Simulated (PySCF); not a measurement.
Isomers of C7H9FO2, from PBE0-D3(BJ)/def2-SVP geometry optimisation, gas phase (PySCF). One conformer each, no zero-point energy, no frequencies.

Problem. Which isomer lies lowest at this level?
A. `[CH:1]#[C:2][C@@H:3]1[CH2:4][O:5][C@@H:6]([F:7])[O:8][C@@H:9]1[CH3:10]` with C2–C3–C4–O5 -70°, C3–C4–O5–C6 -55°, C4–O5–C6–F7 -68°, O5–C6–O8–C9 -55°: A = 2071, B = 1210, C = 938.8 MHz, dipole 2.00 D
B. `[CH3:1][C@H:2]1[CH:3]=[CH:4][O:5][C:6]([O:7][CH2:8][F:9])=[CH:10]1` with O5–C6–O7–C8 -43°, C6–O7–C8–F9 -157°: A = 3259, B = 722.4, C = 620.4 MHz, dipole 2.53 D
C. `[CH3:1][O:2][C:3](=[O:4])[CH2:5][C:6]#[C:7][C@H:8]([CH3:9])[F:10]` with C1–O2–C3–O4 0°, O2–C3–C5–C6 -38°: A = 2910, B = 490.5, C = 450.6 MHz, dipole 1.08 D

Solution. B. That is `C[C@H]1C=COC(OCF)=C1`, 9.7 kcal/mol below the next.

```
                        SMILES                                                           mapped SMILES      E (Eh)  relative (kcal/mol)  relative (kJ/mol)  dipole (D)
          C[C@H]1C=COC(OCF)=C1      [CH3:1][C@H:2]1[CH:3]=[CH:4][O:5][C:6]([O:7][CH2:8][F:9])=[CH:10]1  -521.45362                  0.0                0.0        2.53
          COC(=O)CC#C[C@H](C)F       [CH3:1][O:2][C:3](=[O:4])[CH2:5][C:6]#[C:7][C@H:8]([CH3:9])[F:10]  -521.43816                  9.7               40.6        1.08
C#C[C@@H]1CO[C@@H](F)O[C@@H]1C  [CH:1]#[C:2][C@@H:3]1[CH2:4][O:5][C@@H:6]([F:7])[O:8][C@@H:9]1[CH3:10]  -521.43469                 11.9               49.7        2.00
```

As drawn, the lowest has a C=C bond outside aromatic rings, which the highest lacks; the highest has a C≡C bond, which the lowest lacks.

Time and hardware: 3 timed runs behind this (PBE0-D3(BJ)/def2-SVP geometry optimisation; inputs of 19 atoms) took 3.1 to 10 min of wall time each, on one thread (processor not recorded).
